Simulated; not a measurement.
Reactions of CH3BClFO (`OC(F)BCl`).

Isolated molecules relaxed with PBE0-D4/def2-TZVP; ΔE leaves out vibrations. CBS: MP2 limit from def2 TZ/QZ plus the TZ coupled-cluster correction, frozen cores. This one scheme is used for every species. Functionals use def2-TZVPP. For Br outer-core shells are correlated without core-valence functions, which leaves a few kJ/mol of doubt a bond. Scalar relativity is left out up to krypton. One conformer a species, not always the lowest.

| reaction | CCSD/CBS(def2) (kcal/mol) | HF/CBS(def2) (kcal/mol) | B2PLYP (kcal/mol) | CCSD(T)/CBS(def2) (kcal/mol) |
| --- | --- | --- | --- | --- |
| `OC(F)BCl` + `OC(F)(F)F` → `FC(F)(F)OBCl` + `OCF` | -32.1 | -34.9 | -32.5 | -31.9 |
| `OC(F)BCl` + `B[SiH2]F` → `B[SiH](F)BCl` + `OCF` | 0.5 | 2.4 | 1.1 | 0.3 |
| `OC(F)BCl` + H₂O → `OBCl` + `OCF` | -37.9 | -41.9 | -39.8 | -37.6 |
| `OC(F)BCl` + HBr → `ClBBr` + `OCF` | -23.0 | -22.9 | -23.1 | -23.2 |
| `OC(F)BCl` + H₂ → `OCF` + `BCl` | -9.3 | -14.6 | -9.2 | -8.2 |

Largest T1 diagnostic: 0.014, for `B[SiH](F)BCl`.

Wall-clock times of runs on species here: PBE0-D4/def2-TZVP vibrational analysis (11 runs), 0.15 s to 2 min each. They ran on 2 to 4 threads of various AMD EPYC, Arm Neoverse and Intel Xeon processors (where recorded). Some shared hosts; development build.
